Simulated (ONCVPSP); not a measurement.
Cutoff test, Ra, ONCV

ONCVPSP 4.0.1 input, shortened (lines: element, Z, core and valence counts, functional; n l f; lmax; l rc ep ncon nbas qcut; lloc lpopt rc5 dvloc0; l nproj debl; icmod fcfact rcfact), LDA (Perdew-Zunger), scalar-relativistic:

```
  Ra 88.00   13    4        3      upf
    1    0    2.00
    2    0    2.00
    2    1    6.00
    3    0    2.00
    3    1    6.00
    3    2   10.00
    4    0    2.00
    4    1    6.00
    4    2   10.00
    4    3   14.00
    5    0    2.00
    5    1    6.00
    5    2   10.00
    6    0    2.00
    6    1    6.00
    7    0    1.50
    7    1    0.50
    2
    0    3.20    0.00    3    6    3.40
    1    3.10    0.00    5    9    5.00
    2    2.70    0.38    4    7    4.20
    4    5    2.60    0.00
    0    2    3.40
    1    2    1.60
    2    3    0.80
    0    0.00    0.00
```

In the d channel the program set the typed energies aside and used 0.050, 0.850, 1.650 Ha.

**Question.** For each optimised wave give the share of its norm inside rc, the residual kinetic energy above qcut (Ha) and the cutoffs (Ha) for errors of 10, 1, 0.1 and 0.01 mHa per electron.

**Answer.**

```json
{"wave": "6s", "norm inside rc": "0.989", "residual KE": "1.9e-06", "10 mHa": "1.8", "1 mHa": "2.4", "0.1 mHa": "3.0", "0.01 mHa": "4.7"}
{"wave": "7s", "norm inside rc": "0.166", "residual KE": "1.6e-05", "10 mHa": "1.4", "1 mHa": "2.4", "0.1 mHa": "4.7", "0.01 mHa": "6.6"}
{"wave": "6p", "norm inside rc": "0.912", "residual KE": "4.8e-07", "10 mHa": "2.9", "1 mHa": "7.3", "0.1 mHa": "9.3", "0.01 mHa": "10.8"}
{"wave": "7p", "norm inside rc": "0.038", "residual KE": "1.2e-07", "10 mHa": "1.7", "1 mHa": "3.2", "0.1 mHa": "8.0", "0.01 mHa": "9.9"}
{"wave": "d projector 1", "norm inside rc": "0.071", "residual KE": "2.1e-06", "10 mHa": "1.7", "1 mHa": "2.7", "0.1 mHa": "4.0", "0.01 mHa": "7.3"}
{"wave": "d projector 2", "norm inside rc": "0.288", "residual KE": "5.6e-05", "10 mHa": "3.2", "1 mHa": "4.0", "0.1 mHa": "7.4", "0.01 mHa": "28.4"}
{"wave": "d projector 3", "norm inside rc": "0.156", "residual KE": "1.4e-03", "10 mHa": "3.9", "1 mHa": "11.6", "0.1 mHa": "34.0", "0.01 mHa": "41.1"}
```

The occupied waves need 7.3 Ha and 9.3 Ha for 1 and 0.1 mHa.

Run time: the ONCVPSP run behind this took 5.1 s (wall time) on one thread (processor not recorded).
